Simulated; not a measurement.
Reactions of `C[S][SnH2][Cl]`.

Gas-phase electronic energies from the program, PBE0-D4/def2-TZVP geometries. CCSD(T)/CBS adds triple-zeta CCSD(T) − MP2 to the extrapolated MP2 energy (def2 sets, frozen cores). This one scheme is used for every species. Functionals use def2-TZVPP. B3LYP here is the variant with VWN-RPA as its local correlation; programs differ in this. def2 core potentials past Kr. For Ge, Mo, Sn outer-core shells are correlated without core-valence functions, which leaves a few kJ/mol of doubt a bond. Scalar relativity is left out up to krypton. One conformer a species, not always the lowest.

```tsv
reaction	CCSD/CBS(def2) (kJ/mol)	r2SCAN-D4 (kJ/mol)	B2PLYP (kJ/mol)	B3LYP-D4 (kJ/mol)
`C[S][SnH2][Cl]` + `OC(F)(F)F` → `C[S][SnH]([F])[Cl]` + `OC(F)F`	-97	-87	-97	-97
`C[S][SnH2][Cl]` + `O[SiH3]` → `O[SiH2][SnH2][Cl]` + CH₃SH	36	31	36	32
`C[S][SnH2][Cl]` + `O[CH2][GeH3]` → `O[CH2][SnH2][Cl]` + `C[S][GeH3]`	22	21	20	21
`C[S][SnH2][Cl]` + `N=C=O` → `O=C=[N][SnH2][Cl]` + CH₃SH	13	21	12	19
`C[S][SnH2][Cl]` + NH₃ → `[NH2][SnH2][Cl]` + CH₃SH	60	62	55	62
`C[S][SnH2][Cl]` + `C[SiH2]B(O)Cl` → `C[S][SnH]([Cl])[Cl]` + `C[SiH2]BO`	1	9	5	3
`C[S][SnH2][Cl]` + `O[SiH2]C[SiH](O)O` → `C[S][SnH3]` + `O[SiH](O)C[SiH](O)Cl`	-27	-33	-28	-30
`C[S][SnH2][Cl]` + H₂O → `[OH][SnH2][Cl]` + CH₃SH	42	39	33	40
`C[S][SnH2][Cl]` + `B1C[SiH2]1` → `CB1C[SiH2]1` + `[SH][SnH2][Cl]`	-61	-66	-62	-61
`C[S][SnH2][Cl]` + `[CH3][Mo]([NH2])(=[O])=[O]` → `C[S][SnH2][CH3]` + `[NH2][Mo](=[O])(=[O])[Cl]`	-18	-26	-31	-22
```

Question: Give the CCSD(T)/CBS values in the same order. (An estimate is asked.)

Answer: The calculation gave: -99, 37, 23, 16, 62, 2, -29, 44, -59, -24 kJ/mol.

Largest T1 diagnostic: 0.025, for `[CH3][Mo]([NH2])(=[O])=[O]`.

Wall-clock times of runs on species here (3 to 14 atoms): PBE0-D4/def2-TZVPP single point (28 runs), 0.2 to 9.5 s each on 2 to 4 threads, plus one NVIDIA H100 GPU for 2 of the runs; PBE0-D4/def2-TZVP vibrational analysis (21 runs), 0.8 s to 5.9 min each on 2 to 4 threads. They ran on various AMD EPYC, Arm Neoverse and Intel Xeon processors (where recorded). Some hosts and some GPUs were shared, and the program was a development build.
